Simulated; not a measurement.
The numbers below are computed, except where a source is named.
Os2+, 74 electrons, occupied as [Xe] 4f14 5d6.

Level of theory: Dirac Kohn-Sham, BLYP, spin-unpolarised, spherical densities, finite nucleus; open shells fill j = l - 1/2 first; Fermi nuclear charge, rms radius 5.4126 fm (a radial shooting solver on a logarithmic mesh with Libxc functionals).

Energy parts (eV):
| part | energy |
|---|---|
| total | -470177.20 |
| kinetic | 533448.74 |
| electron-nucleus | -1176602.21 |
| Hartree | 182265.58 |
| exchange-correlation | -9289.31 |

Orbitals (lengths in bohr, moments of r in powers of bohr; <r^-3> diverges for s and p1/2; r(90%) holds 90 % of the orbital's charge):
\begin{tabular}{lrrrrrr}
orbital & occ. & eigenvalue (eV) & r(90%) & <1/r> & <r^-3> & <r^2> \\ \hline
1s1/2 & 2 & -73759.46 & 0.0323 & 90.41 & - & 0.0004336 \\
2s1/2 & 2 & -12851.20 & 0.116 & 22.09 & - & 0.006585 \\
2p1/2 & 2 & -12308.19 & 0.102 & 22.06 & - & 0.004684 \\
2p3/2 & 4 & -10776.58 & 0.113 & 18.31 & 17920 & 0.005879 \\
3s1/2 & 2 & -3003.007 & 0.284 & 8.110 & - & 0.04291 \\
3p1/2 & 2 & -2759.349 & 0.276 & 8.027 & - & 0.03926 \\
3p3/2 & 4 & -2425.376 & 0.297 & 7.055 & 4098 & 0.04577 \\
3d3/2 & 4 & -2015.930 & 0.270 & 6.951 & 711.6 & 0.03533 \\
3d5/2 & 6 & -1943.578 & 0.276 & 6.725 & 599.3 & 0.03711 \\
4s1/2 & 2 & -646.5696 & 0.620 & 3.418 & - & 0.2107 \\
4p1/2 & 2 & -544.2089 & 0.634 & 3.309 & - & 0.2163 \\
4p3/2 & 4 & -465.7171 & 0.682 & 2.970 & 964.3 & 0.2506 \\
4d3/2 & 4 & -297.4711 & 0.722 & 2.760 & 148.1 & 0.2697 \\
4d5/2 & 6 & -282.9333 & 0.739 & 2.680 & 122.0 & 0.2823 \\
4f5/2 & 6 & -70.0091 & 0.903 & 2.257 & 23.60 & 0.3769 \\
4f7/2 & 8 & -67.2034 & 0.917 & 2.225 & 22.47 & 0.3885 \\
5s1/2 & 2 & -108.0258 & 1.44 & 1.349 & - & 1.140 \\
5p1/2 & 2 & -76.4613 & 1.60 & 1.220 & - & 1.369 \\
5p3/2 & 4 & -64.2172 & 1.75 & 1.099 & 147.5 & 1.632 \\
5d3/2 & 4 & -23.3199 & 2.60 & 0.7771 & 11.89 & 3.313 \\
5d5/2 & 2 & -22.1913 & 2.69 & 0.7492 & 9.475 & 3.547 \\
\end{tabular}

The highest occupied level is 5d5/2 at -22.191 eV. The electron density at the nucleus is 1.676e+06 e/bohr^3.

Timing: the run behind this took 0.22 s of wall time on one thread (processor not recorded).
